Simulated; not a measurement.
Lr36+, configuration [Kr] 4d10 4f14 5s2 5p5 (the NIST ground configuration).

All-electron calculation, non-relativistic Kohn-Sham, LB94 model potential, spin-polarised, spherical densities, point nucleus; open shells are filled with parallel spins first (spin-orbit coupling, left out, can overturn this in heavy ions); relativity is left out, which matters for an element this heavy. Program: a radial shooting solver on a logarithmic mesh with Libxc functionals.

Energy parts (eV):
kinetic: 897720.02
electron-nucleus: -2047269.76
Hartree: 265778.71
(The LB94 potential has no energy functional, so no total or exchange-correlation energy is given.)

Orbitals (lengths in bohr, moments of r in powers of bohr; <r^-3> diverges for s and p1/2; r(max) is where P^2 peaks):
| orbital | occ. | eigenvalue (eV) | <r^4> | r(max) | <r^-3> |
|---|---|---|---|---|---|
| 1s up | 1 | -128465.3 | 2.071e-07 | 0.009744 | - |
| 1s down | 1 | -128465.3 | 2.071e-07 | 0.009744 | - |
| 2s up | 1 | -23789.91 | 0.00003174 | 0.05252 | - |
| 2s down | 1 | -23789.70 | 0.00003174 | 0.05252 | - |
| 2p up | 3 | -23150.81 | 0.00001952 | 0.04058 | 40210 |
| 2p down | 3 | -23150.45 | 0.00001952 | 0.04058 | 40200 |
| 3s up | 1 | -7080.002 | 0.0009759 | 0.1408 | - |
| 3s down | 1 | -7079.761 | 0.0009759 | 0.1408 | - |
| 3p up | 3 | -6757.927 | 0.0008352 | 0.1316 | 9366 |
| 3p down | 3 | -6757.650 | 0.0008353 | 0.1316 | 9365 |
| 3d up | 5 | -6155.416 | 0.0005186 | 0.1020 | 1728 |
| 3d down | 5 | -6155.193 | 0.0005186 | 0.1019 | 1728 |
| 4s up | 1 | -2702.636 | 0.01670 | 0.3015 | - |
| 4s down | 1 | -2702.544 | 0.01671 | 0.3015 | - |
| 4p up | 3 | -2546.805 | 0.01661 | 0.2970 | 2604 |
| 4p down | 3 | -2546.714 | 0.01663 | 0.2970 | 2603 |
| 4d up | 5 | -2255.207 | 0.01588 | 0.2825 | 452.4 |
| 4d down | 5 | -2255.139 | 0.01589 | 0.2825 | 452.2 |
| 4f up | 7 | -1849.209 | 0.01298 | 0.2322 | 126.3 |
| 4f down | 7 | -1849.114 | 0.01299 | 0.2322 | 126.2 |
| 5s up | 1 | -1367.081 | 0.1796 | 0.5735 | - |
| 5s down | 1 | -1366.378 | 0.1790 | 0.5730 | - |
| 5p up | 3 | -1296.212 | 0.1919 | 0.5799 | 897.8 |
| 5p down | 2 | -1295.461 | 0.1912 | 0.5794 | 902.1 |

The highest occupied level is 5p down at -1295.5 eV. Summed over all electrons, <r^2> = 6.152 bohr^2, which gives a Langevin (diamagnetic) susceptibility term of -4.87 x 10^-6 cm^3/mol. The electron density at the nucleus is 7.923e+05 e/bohr^3.

Cost: the run behind this took 0.22 s of wall time on one thread (processor not recorded).
